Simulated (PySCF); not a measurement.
F2Sr, charge +1, doublet (typed; the unrestricted solution is spin-contaminated), at a GFN2-xTB geometry (such geometries of metal compounds can be far from the true shape) (a state made from the parent by changing its charge; the spin is typed, not shown lowest) (all electrons, no relativity).

Input for PySCF:
```python
from pyscf import gto, scf, dft

mol = gto.M(
    atom='''
Sr   -0.511119   -0.118058   -0.045484
F     0.910374    1.341797   -0.844596
F     1.247684   -0.843329    1.036641
''',
    basis='sto-3g',
    charge=1,
    spin=1,
    verbose=4,
)

mf = dft.UKS(mol)
mf.xc = 'm062x'
mf.kernel()
```

### Question
What does this run give for the number of basis functions, HOMO energy, Mulliken (on the basis functions themselves) charges in atom order, total energy, nuclear repulsion energy, <S^2>?

### Answer

```json
{
  "number_of_basis_functions": "32",
  "HOMO energy": "-9.45 eV",
  "Mulliken (on the basis functions themselves) charges in atom order": "Sr1 1.25, F2 -0.12, F3 -0.12",
  "total_energy": "-3297.179527 Ha",
  "nuclear_repulsion_energy": "180.1406 Eh",
  "<S^2>": "0.879"
}
```

These values belong to the state on which the SCF converged, which isn't shown to be the lowest.

### Question
Roughly what does it cost on one core?

### Answer
about 14 core-seconds (a rough figure).
